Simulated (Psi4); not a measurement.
diethyl sulfide (C₄H₁₀S), singlet, at a GFN2-xTB geometry, with bond 14-5 at 1.6 times its length. Base run: SVWN/def2-SV(P) (Psi4).

The Psi4 input:
```
memory 2 GB

molecule mol {
0 1
  C     2.560674   -0.007758   -0.238388
  C     1.106354    0.249564   -0.581266
  S     0.038049   -0.224781    0.829016
  C    -1.553893    0.475589    0.276743
  C    -2.192962   -0.315920   -0.848776
  H     2.850209    0.567661    0.637580
  H     3.196552    0.277998   -1.074003
  H     2.716776   -1.061996   -0.022780
  H     0.930353    1.308383   -0.777189
  H     0.803100   -0.338536   -1.448012
  H    -1.375110    1.512437   -0.011201
  H    -2.182656    0.457998    1.166380
  H    -2.314895   -1.355578   -0.554183
  H    -1.215668   -0.256773   -2.287668
  H    -3.171995    0.098226   -1.082633
}

set basis def2-sv(p)
set reference rks

energy('svwn')
print_variables()
```

The base run was repeated with changes; each row names its change, and settings that it needs were set with it.

```csv
change,ΔE vs base (µEh),SCF cycles,grid points,basis functions
base,0.0,10,318525,94
df_basis_scf = cc-pvtz-jkfit,19.6,10,318525,94
guess = sapgau,0.0,11,318525,94
guess = gwh,0.0,15,318525,94
dft_radial_scheme = multiexp,2.0,10,336415,94
e_convergence = 1e-4,0.0,10,318525,94
basis_guess = true,0.0,8,318525,94
scf_type = disk_df,0.0,10,318525,94
dft_basis_tolerance = 1e-8,0.0,10,316509,94
dft_radial_points = 99,0.2,10,418400,94
ints_tolerance = 1e-8,0.0,10,318525,94
diis_max_vecs = 15,0.0,10,318525,94
df_basis_scf = def2-universal-jkfit,0.0,10,318525,94
```
